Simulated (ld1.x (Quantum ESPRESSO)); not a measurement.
# Scattering properties, ultrasoft potential for V

V (Z = 23), ultrasoft, made with ld1.x (Quantum ESPRESSO) 7.5 (LDA (PZ), scalar-relativistic). Core [Ne], reference 3s2 3p6 3d3 4s1.75 4p0 (charge +0.25). Waves: 3s (bound): rcut 1.45, rcutus 1.85 bohr; 4s (bound): rcut 1.45, rcutus 1.85 bohr; 3p (bound): rcut 1.45, rcutus 1.80 bohr; 4p (bound, empty): rcut 1.45, rcutus 1.80 bohr; 3d (bound): rcut 1.25, rcutus 1.30 bohr; 3d channel at 4.2 Ry: rcut 1.25, rcutus 1.30 bohr. Local part: all-electron potential smoothed inside 1.05 bohr (lloc = -2). Core correction: none. Augmentation charge: built from norm-conserving waves at rcut, not smoothed further.

The phase is arctan(r·u′/u) with u = r·R(r), unwrapped; energies in Ry, scanned from -7 to 5 Ry. A pole is an energy at which the radial function vanishes at the test radius. The pseudo phase is shifted by a multiple of π to meet the all-electron one at the reference energy, and phase errors are pseudo minus all-electron; the curves can meet again beyond the range given. Levels narrower than the energy grid can be missing from the lists of poles.

```csv
channel,radius (bohr),reference energy (Ry),"poles, all-electron","poles, pseudo",unbroken range about the reference energy with phases within 0.05 rad,phase error 1 Ry above the reference energy (rad)
s,2.00,-0.47,-5.08,-5.22,not even at the reference energy,+0.815
p,2.00,-0.21,-3.06,"-3.13, -2.75, 1.89",not even at the reference energy,+0.104
d,2.00,-0.52,0.14,"-0.00, 2.25",not even at the reference energy,-0.035
```

A Bessel basis up to 400 Ry misses an occupied level by 2.01 Ry, so cutoffs and ghosts were not judged. Its overlap operator is not positive definite in a basis up to 400 Ry (lowest eigenvalue p -1.65), so the file is unfit for use: the generalised eigenproblem breaks down once the basis is large enough, and its test numbers describe a broken file. The potential misses its own reference levels by up to 2.1 eV, so it is not fit for use.

Phases in the s channel:

| E (Ry) | all-electron | pseudo |
| --- | --- | --- |
| -7.00 | 1.325 | 1.335 |
| -6.74 | 1.311 | 1.321 |
| -6.48 | 1.292 | 1.300 |
| -6.22 | 1.263 | 1.265 |
| -5.96 | 1.211 | 1.190 |
| -5.70 | 1.075 | 0.875 |
| -5.44 | 0.043 | -1.243 |
| -5.18 | -1.476 | -1.593 |
| -4.92 | -1.648 | -1.673 |
| -4.66 | -1.709 | -1.710 |
| -4.40 | -1.744 | -1.734 |
| -4.14 | -1.768 | -1.750 |
| -3.88 | -1.788 | -1.764 |
| -3.62 | -1.806 | -1.776 |
| -3.36 | -1.824 | -1.788 |
| -3.10 | -1.841 | -1.798 |
| -2.84 | -1.859 | -1.809 |
| -2.58 | -1.879 | -1.820 |
| -2.32 | -1.900 | -1.832 |
| -2.06 | -1.925 | -1.844 |
| -1.80 | -1.952 | -1.857 |
| -1.54 | -1.985 | -1.870 |
| -1.28 | -2.024 | -1.885 |
| -1.02 | -2.072 | -1.902 |
| -0.76 | -2.132 | -1.921 |
| -0.50 | -2.208 | -1.942 |
| -0.24 | -2.310 | -1.967 |
| 0.02 | -2.447 | -1.995 |
| 0.28 | -2.636 | -2.028 |
| 0.54 | -2.889 | -2.067 |
| 0.80 | -3.198 | -2.115 |
| 1.06 | -3.516 | -2.175 |
| 1.32 | -3.789 | -2.250 |
| 1.58 | -3.997 | -2.348 |
| 1.84 | -4.148 | -2.478 |
| 2.10 | -4.259 | -2.651 |
| 2.36 | -4.343 | -2.879 |
| 2.62 | -4.407 | -3.158 |
| 2.88 | -4.458 | -3.456 |
| 3.14 | -4.500 | -3.727 |
| 3.40 | -4.534 | -3.945 |
| 3.66 | -4.563 | -4.110 |
| 3.92 | -4.588 | -4.235 |
| 4.18 | -4.609 | -4.329 |
| 4.44 | -4.629 | -4.403 |
| 4.70 | -4.646 | -4.463 |
| 4.96 | -4.661 | -4.511 |

Timing: the calculation behind this took 1.9 s of wall time on one thread (processor not recorded).
